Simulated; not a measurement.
The californium ion Cf2+, 96 electrons, occupied as [Xe] 4f14 5d10 5f10 6s1 6p6 7p1 (not the ground configuration). All-electron calculation, scalar-relativistic Kohn-Sham, LDA (Slater exchange, Perdew-Wang correlation), spin-polarised, spherical densities, point nucleus; open shells are filled with parallel spins first (spin-orbit coupling, left out, can overturn this in heavy ions). Program: a radial shooting solver on a logarithmic mesh with Libxc functionals.

X-ray form factor f0, the Fourier transform of the density (f0(0) = 96):

| sin(theta)/lambda (1/angstrom) | f0 (electrons) |
|---|---|
| 0.05 | 94.811 |
| 0.1 | 91.769 |
| 0.15 | 87.753 |
| 0.2 | 83.279 |
| 0.25 | 78.632 |
| 0.3 | 74.067 |
| 0.4 | 65.852 |
| 0.5 | 59.096 |
| 0.6 | 53.519 |
| 0.8 | 44.767 |
| 1 | 38.237 |
| 1.25 | 32.020 |
| 1.5 | 27.010 |
| 2 | 19.538 |

The run behind this took 0.37 s (wall time) on one thread (processor not recorded).
